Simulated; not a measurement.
`F[SiH](F)[SiH](Cl)Cl` + `OC(F)(F)F` → `FC(F)(F)O[SiH](Cl)Cl` + `F[SiH2]F`  (cleavage of the Si–Si bond)

Calculated with an electronic-structure code (gas phase, PBE0-D4/def2-TZVP geometries, no zero-point term in ΔE). CBS: MP2 limit from def2 TZ/QZ plus the TZ coupled-cluster correction, frozen cores. This one scheme is used for every species. DFT in def2-TZVPP. B3LYP here is the variant with VWN-RPA as its local correlation; programs differ in this. One conformer a species, not always the lowest.

Task: Is it downhill or uphill in electronic energy at CCSD(T)/CBS, and by how much? (Best estimate.)

Result: Computed: Downhill: ΔE = -112.5 kJ/mol.

Task: What do these levels give: PBE0-D4, ωB97X-V, ωB97M-V, B2PLYP, PBE0, B3LYP, HF/def2-TZVPP, CCSD/def2-TZVPP, CCSD(T)/def2-TZVPP, HF/def2-QZVPP, SCS-MP2/def2-QZVPP, CCSD/CBS(def2)? (Estimate.)

Result: Computed: PBE0-D4 -92.2, ωB97X-V -108.3, ωB97M-V -114.7, B2PLYP -113.3, PBE0 -92.0, B3LYP -105.7, HF/def2-TZVPP -127.3, CCSD/def2-TZVPP -116.1, CCSD(T)/def2-TZVPP -114.4, HF/def2-QZVPP -129.5, SCS-MP2/def2-QZVPP -121.9, CCSD/CBS(def2) -114.2 kJ/mol.

Largest T1 diagnostic among the species: 0.012.

In def2-TZVPP, CCSD(T) changes the Hartree–Fock value by +13.0 kJ/mol (the triples alone add +1.8 kJ/mol) and MP2 changes it by +5.8 kJ/mol. From PBE to PBE0 (25 % exact exchange), in def2-TZVPP and without D4, ΔE moves by −8.7 kJ/mol.

Wall-clock times of runs on species here (5 to 9 atoms): PBE0-D4/def2-TZVPP single point (4 runs), 0.6 to 3.2 s each on 2 to 4 threads, plus one NVIDIA H100 GPU for one of the runs; PBE0-D4/def2-TZVP vibrational analysis (3 runs), 4.1 s to 1.7 min each on 2 to 4 threads. They ran on various AMD EPYC, Arm Neoverse and Intel Xeon processors (where recorded). Some hosts and some GPUs were shared with other jobs. The program was a development build.
